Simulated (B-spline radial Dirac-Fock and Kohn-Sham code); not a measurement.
## X-ray scattering factor of Ra⁷⁹⁺

System: Ra⁷⁹⁺, [He] 2s2 2p5.

The run's input, task.json:

```json
{"items": [{
  "Z": 88,
  "q": 79,
  "cfg": [[1, 0, 2], [2, 0, 2], [2, 1, 5]],
  "A": 226,
  "rrms": 5.7211,
  "do": ["scatter"],
  "s": [0.0, 0.05, 0.1, 0.15, 0.2, 0.25, 0.3, 0.35, 0.4, 0.45, 0.5, 0.6, 0.7, 0.8, 0.9, 1.0, 1.1, 1.2, 1.4, 1.6, 1.8, 2.0, 2.5, 3.0, 3.5, 4.0, 5.0, 6.0],
  "pz": [0, 0.1, 0.2, 0.3, 0.4, 0.5, 0.6, 0.8, 1.0, 1.2, 1.4, 1.6, 1.8, 2.0, 2.5, 3.0, 4.0, 5.0, 7.0, 10.0, 15.0, 20.0, 30.0, 40.0, 60.0, 100.0],
  "hv_scatter": [1000, 5000, 8047.8, 20000, 30000, 50000, 100000, 200000]
}]}
```

Run with: `python xray_run.py task.json out`

These are calculated numbers from a B-spline atomic structure program; the model is configuration-average Dirac-Fock orbitals. f₀ is the Fourier transform of the spherical electron density, S the Waller-Hartree incoherent function, and s = sin θ/λ. The electron scattering factor follows from the Mott-Bethe formula f_e = 0.023934 Å⁻¹·(Z − f₀)/s².

```
s (Å⁻¹)     f₀      S  f_e (Å)
      0  9.000  0.000        –
   0.05  8.999  0.001  756.319
    0.1  8.998  0.002  189.083
   0.15  8.995  0.006   84.040
    0.2  8.992  0.010   47.274
   0.25  8.987  0.015   30.257
    0.3  8.982  0.022   21.014
   0.35  8.975  0.030   15.440
    0.4  8.968  0.039   11.822
   0.45  8.960  0.050    9.342
    0.5  8.950  0.061    7.568
    0.6  8.928  0.088    5.257
    0.7  8.902  0.119    3.864
    0.8  8.873  0.155    2.959
    0.9  8.840  0.196    2.339
      1  8.803  0.241    1.896
    1.1  8.762  0.290    1.567
    1.2  8.718  0.344    1.318
    1.4  8.619  0.463    0.969
    1.6  8.507  0.597    0.743
    1.8  8.382  0.745    0.588
      2  8.246  0.905    0.477
    2.5  7.861  1.352    0.307
      3  7.426  1.846    0.214
    3.5  6.956  2.365    0.158
      4  6.466  2.889    0.122
      5  5.487  3.893    0.079
      6  4.579  4.771    0.055
```

f₀ starts at the number of electrons, 9. The sum of ⟨r²⟩ over the electrons is 0.02722 bohr². For an ion f_e diverges as s goes to zero, because of the net charge.
